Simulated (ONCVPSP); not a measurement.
## lawrencium: variants of one ONCV potential

Base potential:

| Item | Value |
| --- | --- |
| Element | lawrencium |
| Generator | ONCVPSP 4.0.1 |
| Type | optimised norm-conserving Vanderbilt (ONCV) |
| Functional | LDA (Perdew-Wang 92) |
| Relativity | fully relativistic |
| Frozen core | [Xe] 4f14 |
| Valence charge | 35 |
| Reference configuration | 5d10 5f14 6s2 6p6 7s2 7p1 |
| Partial waves | 6s+7s: rc 2.10 bohr, ncon 3, nbas 7, qcut 6.6 1/bohr, 2 projectors; 6p+7p: rc 2.40 bohr, ncon 4, nbas 7, qcut 6.2 1/bohr, 2 projectors; 5d: rc 1.20 bohr, ncon 4, nbas 8, qcut 12.1 1/bohr, 2 projectors, debl 3.6 Ha; 5f: rc 1.20 bohr, ncon 5, nbas 9, qcut 17.1 1/bohr, 2 projectors, debl 2.1 Ha |
| Local potential | polynomial inside 1.05 bohr (lpopt 5, dvloc0 2 Ha) |
| Core correction | Teter function, fcfact 4.75, rcfact 1.3 |

Open shells are filled in proportion to 2j + 1.

In the d channel the program set the typed energies aside and used -5.608, 0.250 Ha (j = l + 1/2; the other j can differ).

Cutoffs, loose and tight: the cutoffs (Ha) at which the residual kinetic energy of the hardest occupied pseudo-wave falls to 1 and 0.1 mHa per electron. They do not see the model core or the augmentation charge, which bear on the density cutoff. Test errors are all-electron minus pseudo excitation energies from the reference, over the configurations 5d10 5f14 6s2 6p6 7s2 7p0; 5d10 5f14 6s2 6p6 7s1 7p0; 5d10 5f14 6s2 6p6 7s0 7p0; 5d10 5f13 6s2 6p6 6d1 7s2 7p1. A dash means not determined; rows that change the core or the reference have their own tests. The largest error is taken over the tests solved by every variant that gives reliable tests at all: 5d10 5f13 6s2 6p6 6d1 7s2 7p1; 5d10 5f14 6s2 6p6 7s1 7p0; 5d10 5f14 6s2 6p6 7s2 7p0.

A true bound ghost makes a file unfit for plane-wave use even where its test errors are small: the radial tests pick states by their node count and pass the ghost by.

| change | outcome | cutoff, loose | cutoff, tight | bound ghosts | GHOST(+) flags above zero | largest test error (meV) |
| --- | --- | --- | --- | --- | --- | --- |
| base | generated, projector energies reset by the program | 95 Ha | 108 Ha | s, p3/2 | p1/2 | +93 |
| s: qcut 4.3 | generated, projector energies reset by the program | 95 Ha | 108 Ha | s, p3/2 | p1/2 | +96 |
| core correction Teter function, fcfact 7.2, rcfact 1.3 | generated, projector energies reset by the program | 95 Ha | 108 Ha | s, p3/2 | p1/2 | +92 |
| functional Wu-Cohen | generated, projector energies reset by the program | 95 Ha | 108 Ha | s, p3/2 | p1/2 | +97 |
| s: qcut 5.3 | generated, projector energies reset by the program | 95 Ha | 108 Ha | s, p3/2 | p1/2 | +94 |
| d: rc 1.48 | generated, projector energies reset by the program | 95 Ha | 108 Ha | s, p3/2 | p1/2 | +93 |

(1) What comes out with this change to the base: all radii but the core radius scaled by about 0.91 (s 1.92, p 2.18, d 1.10, f 1.10 bohr); local potential polynomial inside 0.96 bohr (lpopt 5, dvloc0 2 Ha)?

(2) What comes out with this change to the base: p: nproj 3?

## Answers

(1) outcome: generated, projector energies reset by the program; cutoff, loose: 102 Ha; cutoff, tight: 116 Ha; bound ghosts: s, p3/2, p1/2; GHOST(+) flags above zero: none; largest test error (meV): +32.

(2) outcome: generated, projector energies reset by the program; cutoff, loose: 95 Ha; cutoff, tight: 108 Ha; bound ghosts: s; GHOST(+) flags above zero: p3/2, p1/2; largest test error (meV): +47.

Time and hardware: 8 timed runs behind this took 13 to 14 s of wall time each (median 13 s), on one thread (processor not recorded).
